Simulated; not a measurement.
# Molecular dynamics of C3H10O2Si

input.yaml

```yaml
crystal:
  periodic: [false, false, false]
  atoms:
    - { symbol: C, position_ang: [0.604574, -2.623412, -0.49043] }
    - { symbol: C, position_ang: [0.81778, -1.225462, 0.14692] }
    - { symbol: O, position_ang: [-0.163296, -0.282977, -0.394979] }
    - { symbol: Si, position_ang: [0.03629, 1.257845, 0.352102] }
    - { symbol: C, position_ang: [-1.179977, 2.344968, -0.584699] }
    - { symbol: O, position_ang: [-0.204276, 1.131093, 2.037665] }
    - { symbol: H, position_ang: [-0.323082, -3.10064, -0.136511] }
    - { symbol: H, position_ang: [0.546697, -2.545927, -1.580263] }
    - { symbol: H, position_ang: [1.438326, -3.298035, -0.24712] }
    - { symbol: H, position_ang: [1.862034, -0.887837, -0.086014] }
    - { symbol: H, position_ang: [0.755108, -1.302772, 1.268484] }
    - { symbol: H, position_ang: [1.405506, 1.747682, 0.196259] }
    - { symbol: H, position_ang: [-2.222935, 2.202977, -0.291092] }
    - { symbol: H, position_ang: [-1.137951, 2.104269, -1.641345] }
    - { symbol: H, position_ang: [-0.962103, 3.416728, -0.519303] }
    - { symbol: H, position_ang: [-1.18983, 0.893516, 2.127344] }
basis:
  gaussian: { orbitals: STO-3G }
hamiltonian:
  xc: r2scan
  dispersion: d4
md:
  timestep: 2.0
  n_steps: 120
  ensemble: nvt_langevin
  temperature: 1000.0
  initial_velocities: maxwell_boltzmann
  seed: 277023
  friction: 0.005
scf:
  lower_state_search: "off"
```

Launched with:

```bash
$ dft run input.yaml --threads 1 --pin off --max-ram 2048MiB --backend cpu --events-out ev --progress --plain --runs-dir out
```

It goes on from the last frame of an earlier run, with new velocities.

Output, in part (step lines, the closing report, with atoms numbered from 0):

```
md step     0: t =     0.00 fs  T =   937.5 K  F+E_penalty+E_count = -15056.75367008 eV  E_kin = 1.938900 eV  (13 SCF iters)
[... lines left out ...]
Total energy: -15055.13889888 eV, -553.2661497942 hartree
Atom 0 at    -0.393735    -2.897297    -0.966951 Å, force     1.136347    -1.202330    -1.863992 eV/Å
Atom 1 at    -1.135800    -1.796036    -0.212930 Å, force     3.957239     1.383938    -1.995569 eV/Å
Atom 2 at    -0.428701    -0.612014    -0.914536 Å, force    -1.089697    -0.028779     2.115716 eV/Å
Atom 3 at    -0.033539     0.488390     0.371564 Å, force     4.501984     1.084927    -1.131314 eV/Å
Atom 4 at     1.225364     1.756884    -0.481113 Å, force     0.453005     0.160547     0.764216 eV/Å
Atom 5 at    -1.259329     1.453481     0.870022 Å, force    -1.981964     1.068291    -0.248936 eV/Å
Atom 6 at    -0.302590    -2.719679    -2.117744 Å, force    -0.823175    -0.094959     2.353231 eV/Å
Atom 7 at     0.628172    -2.789057    -0.607605 Å, force     0.682857    -0.214098     0.041574 eV/Å
Atom 8 at    -0.653150    -3.957162    -0.794545 Å, force    -0.548682     0.261188     0.092987 eV/Å
Atom 9 at    -0.992488    -1.813605     0.858665 Å, force     0.614447    -0.393513     1.080362 eV/Å
Atom 10 at    -2.150688    -1.754641    -0.347516 Å, force    -4.094954     0.137328    -1.050715 eV/Å
Atom 11 at     0.752905    -0.052766     1.519169 Å, force    -0.790753    -0.292633    -0.497868 eV/Å
Atom 12 at     1.939084     2.413372     0.136400 Å, force    -0.607519    -2.236984    -0.330900 eV/Å
Atom 13 at     0.702494     2.569203    -0.918036 Å, force    -1.883675     0.999091    -0.795530 eV/Å
Atom 14 at     1.729494     1.352759    -1.372964 Å, force     0.502919    -0.393532     0.630158 eV/Å
Atom 15 at    -1.355752     1.389955     1.859718 Å, force    -0.028379    -0.238482     0.836581 eV/Å
Dipole moment:    -0.096667    -0.243187     0.424995 e Å
```

The steps, from the saved trajectory:

```
time (fs)  T (K)  potential energy less start (eV)
      0.0    938                             0.000
      8.0    514                             1.205
     16.0    534                             1.451
     24.0    490                             1.392
     32.0    669                             1.145
     40.0    822                             1.318
     48.0    837                             1.334
     56.0    955                             0.814
     64.0    724                             1.475
     72.0    843                             1.369
     80.0    689                             1.576
     88.0    810                             1.212
     96.0    804                             1.496
    104.0    614                             2.069
    112.0    906                             1.345
    120.0    694                             1.724
    128.0    689                             1.917
    136.0    911                             1.275
    144.0    807                             1.482
    152.0    902                             1.476
    160.0    656                             1.758
    168.0   1049                             0.921
    176.0    859                             1.508
    184.0    753                             1.775
    192.0    751                             1.731
    200.0    826                             1.605
    208.0    936                             1.063
    216.0    858                             1.225
    224.0    803                             1.565
    232.0    810                             1.410
    240.0    862                             1.615
```

All steps were run. The mean temperature of the second half is 20 % below the set value. A step of 2 fs is long for free X–H stretches (periods near 10 fs) and can bias their spread and the temperature. A run of 0.24 ps of so small a system gives no equilibrium averages. Limits of this set-up: minimal basis.

The same pairs are bonded in the first frame and the last. Pairs count as bonded within 1.25 times the sum of covalent radii (0.12 Å more for H–H).

Last frame:

```xyz
16
Properties=species:S:1:pos:R:3
C -0.394 -2.897 -0.967
C -1.136 -1.796 -0.213
O -0.429 -0.612 -0.914
Si -0.034 0.488 0.372
C 1.225 1.757 -0.481
O -1.259 1.454 0.870
H -0.303 -2.720 -2.118
H 0.628 -2.789 -0.608
H -0.653 -3.957 -0.794
H -0.993 -1.814 0.859
H -2.151 -1.755 -0.347
H 0.753 -0.053 1.519
H 1.939 2.413 0.136
H 0.703 2.569 -0.918
H 1.730 1.353 -1.373
H -1.356 1.390 1.860
```

The run took 8.5 min on 1 thread of Arm Neoverse V1 (shared host), peak memory 0.22 GiB.
